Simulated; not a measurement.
Results of a calculation; reference values are marked as such.
All-electron atom: Fe XII in [He] 2s2 2p5 3s2 3p3 4s1 (not the ground configuration). Code: a radial shooting solver on a logarithmic mesh with Libxc functionals. Model: non-relativistic Kohn-Sham, LDA (Slater exchange, Perdew-Zunger correlation), spin-polarised, spherical densities, point nucleus; open shells are filled with parallel spins first.

Normalised radial functions P(r) = r R(r), r in bohr:

r,2p down,3s down,3p up
0.003585,0.0066,0.1170,0.0031
0.005179,0.0135,0.1619,0.0063
0.007483,0.0274,0.2198,0.0128
0.01081,0.0547,0.2896,0.0257
0.01562,0.1074,0.3646,0.0504
0.02257,0.2052,0.4272,0.0961
0.03261,0.3775,0.4426,0.1763
0.04712,0.6580,0.3581,0.3050
0.06808,1.0634,0.1203,0.4846
0.09836,1.5461,-0.2696,0.6766
0.1421,1.9417,-0.6661,0.7635
0.2053,1.9918,-0.7424,0.5530
0.2967,1.5446,-0.1960,-0.0788
0.4286,0.8111,0.7793,-0.9128
0.6193,0.2471,1.3610,-1.3389
0.8948,0.0350,1.0207,-0.9855
1.293,0.0017,0.3497,-0.3540
1.868,0.0000,0.0449,-0.0503
2.699,0.0000,0.0015,-0.0019
3.9,0.0000,0.0000,0.0000

2p down: eigenvalue -1055.8 eV, 0 radial nodes, <r> = 0.231 bohr, 90 % of the charge inside 0.377 bohr. 3s down: eigenvalue -357.19 eV, 2 radial nodes at r = 0.0773, 0.321 bohr, <r> = 0.701 bohr, 90 % of the charge inside 1.02 bohr. 3p up: eigenvalue -334.55 eV, 1 radial node at r = 0.286 bohr, <r> = 0.687 bohr, 90 % of the charge inside 1.02 bohr.

Timing: the run behind this took 0.15 s of wall time on one thread (processor not recorded).
